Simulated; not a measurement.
System: CSi2 (charge -1, doublet). 
Structure (B3LYP-D3(BJ)/def2-TZVP minimum search):
```xyz
3

Si     0.0000     0.0000    -1.7136
C      0.0000     0.0000     0.0000
Si     0.0000     0.0000     1.7136
```
Charge -1, spin multiplicity 2.

Basis-set convergence of Hartree-Fock and CCSD(T) correlation energies (hartree) with the program. Conventions: valence correlation only, UHF/UKS for unpaired electrons, spin-orbit terms neglected. Non-relativistic. This anion needs diffuse functions, which these sets lack.

The UHF reference is spin-contaminated (<S^2> 0.33 over the pure value in the largest basis). The T1 diagnostic of CCSD in the largest basis is 0.051, which is high, so the coupled-cluster rows are less sure than usual.

```json
[
 {"basis": "cc-pV(D+d)Z", "functions": "60", "E(HF)": "-615.64582", "E(corr, CCSD(T))": "-0.32486"},
 {"basis": "cc-pV(T+d)Z", "functions": "108", "E(HF)": "-615.67497", "E(corr, CCSD(T))": "-0.38813"},
 {"basis": "cc-pV(Q+d)Z", "functions": "183", "E(HF)": "?", "E(corr, CCSD(T))": "?"}
]
```

Problem. Complete the blanks.

Solution. 
- cc-pV(Q+d)Z, E(HF): -615.68591
- cc-pV(Q+d)Z, E(corr, CCSD(T)): -0.40873
